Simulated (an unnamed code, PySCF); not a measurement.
Gas-phase reaction (SMILES): NC1CCC1 -> [NH]C1CCC1 + H atom; the H-N bond at the site shown breaks (other sites are not compared here).

Each molecule is optimised on its own at B3LYP-D3(BJ)/def2-TZVP (unnamed code), one conformer each, not searched for the lowest. Cores are frozen in the correlated levels unless marked. UHF or UKS for open shells. Spin-orbit coupling is left out. No relativistic terms. CBS marks a two-point X^-3 extrapolation of the correlation energy; Hartree-Fock from the larger set. [CCSD(T)-MP2]/basis is that difference in the basis named. Thermal terms are rigid-rotor harmonic-oscillator values from B3LYP-D3(BJ) frequencies (PySCF) at 298.15 K and 1 atm. 1 Eh = 627.5095 kcal/mol. Atoms have translation alone. Electronic entropy comes from spin alone.

```json
[
 {"species": "NC1CCC1", "E, RI-MP2/CBS(cc-pVTZ,cc-pVQZ)+[CCSD(T)-MP2]/cc-pVTZ (unnamed code) (Eh)": "-212.29645", "E, PBE/def2-TZVPD (unnamed code) (Eh)": "-212.35402", "H - E (Eh)": "0.13393", "G - E (Eh)": "0.09937"},
 {"species": "[NH]C1CCC1", "E, RI-MP2/CBS(cc-pVTZ,cc-pVQZ)+[CCSD(T)-MP2]/cc-pVTZ (unnamed code) (Eh)": "-211.62495", "E, PBE/def2-TZVPD (unnamed code) (Eh)": "-211.69284", "H - E (Eh)": "0.11922", "G - E (Eh)": "0.08433"},
 {"species": "H atom", "E, RI-MP2/CBS(cc-pVTZ,cc-pVQZ)+[CCSD(T)-MP2]/cc-pVTZ (unnamed code) (Eh)": "-0.49995", "E, PBE/def2-TZVPD (unnamed code) (Eh)": "-0.49962", "H - E (Eh)": "0.00236", "G - E (Eh)": "-0.01065"}
]
```

Question: Work out ΔE and ΔH, ΔG, ΔS and the equilibrium constant at 298.15 K at the first level, then ΔH at the second.

Answer: 
1. ΔE = [(-211.62495) + (-0.49995)] - [(-212.29645)] = 0.17155 Eh = 107.6 kcal/mol at RI-MP2/CBS(cc-pVTZ,cc-pVQZ)+[CCSD(T)-MP2]/cc-pVTZ.
2. The terms H - E add up to -0.01235 Eh, so ΔH = (0.17155 + (-0.01235))×627.5095 = 99.9 kcal/mol.
3. The terms G - E add up to -0.02569 Eh, so ΔG = 91.5 kcal/mol, and ΔS = (-0.01235 - (-0.02569))×627509.5/298.15 = 28.1 cal/(mol K).
4. log10 K = -ΔG/(RT ln 10) = -67.1, with RT ln 10 = 1.3642 kcal/mol.
5. With ΔH and ΔS taken as constant, ΔG changes sign near ΔH/ΔS = 3560 K, a rough figure that leaves out heat capacities.
6. At PBE/def2-TZVPD the same steps give ΔE = 101.4 and ΔH = 93.6 kcal/mol, a shift of -6.3 from the first level.
7. These values are not checked against measurement here, since the tables used lack a sound gas-phase enthalpy of formation for at least one species.
